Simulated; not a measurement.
Results of a calculation; reference values are marked as such.
Ra+, configuration [Rn] 6d0.5 7s0.5 (fractional occupations, a model configuration). Code: a radial shooting solver on a logarithmic mesh with Libxc functionals. Model: Dirac Kohn-Sham, PBE, spin-unpolarised, spherical densities, finite nucleus; open shells fill j = l - 1/2 first; Fermi nuclear charge, rms radius 5.7211 fm. Some entries of the table are withheld. Estimate them.

orbital  occ.  eigenvalue (hartree)  r(max) (bohr)  <r^2> (bohr^2)
1s1/2       2             -3818.445       0.008784       0.0002965
2s1/2       2             -701.2330        0.05190        0.004399
2p1/2       2                   (1)        0.03743        0.003056
2p3/2       4                   (2)        0.04586        0.004227
3s1/2       2             -174.0516         0.1462         0.02844
3p1/2       2             -162.3448         0.1357         0.02565
3p3/2       4             -136.6232         0.1525         0.03185
3d3/2       4             -117.5912         0.1177         0.02405
3d5/2       6             -112.2564         0.1223         0.02571
4s1/2       2             -42.82941         0.3265          0.1335
4p1/2       2             -37.60790         0.3229          0.1340
4p3/2       4             -31.06022         0.3561          0.1628
4d3/2       4             -22.60615         0.3450          0.1647
4d5/2       6             -21.38964         0.3548          0.1741
4f5/2       6             -10.32479            (3)          0.1749
4f7/2       8             -10.02233            (4)          0.1799
5s1/2       2              -9.04600         0.6901          0.6003
5p1/2       2              -7.10180         0.7143             (5)
5p3/2       4              -5.66619         0.7868             (6)
5d3/2       4              -2.83762         0.8678           1.092
5d5/2       6              -2.63370         0.8930           1.163
6s1/2       2              -1.46172          1.522           3.155
6p1/2       2              -0.94842          1.690           4.129
6p3/2       4              -0.74155          1.898           5.293
7s1/2     0.5              -0.27237          3.857           21.22
6d3/2     0.5                   (7)          2.789           14.75
6d5/2       0                   (8)          2.915           16.07

Answer. 
(1) 2p1/2 eigenvalue (hartree): -675.6977
(2) 2p3/2 eigenvalue (hartree): -562.6952
(3) 4f5/2 r(max) (bohr): 0.3059
(4) 4f7/2 r(max) (bohr): 0.3103
(5) 5p1/2 <r^2> (bohr^2): 0.6631
(6) 5p3/2 <r^2> (bohr^2): 0.8104
(7) 6d3/2 eigenvalue (hartree): -0.21908
(8) 6d5/2 eigenvalue (hartree): -0.20731

The calculation behind this took 0.21 s of wall time on one thread (processor not recorded).
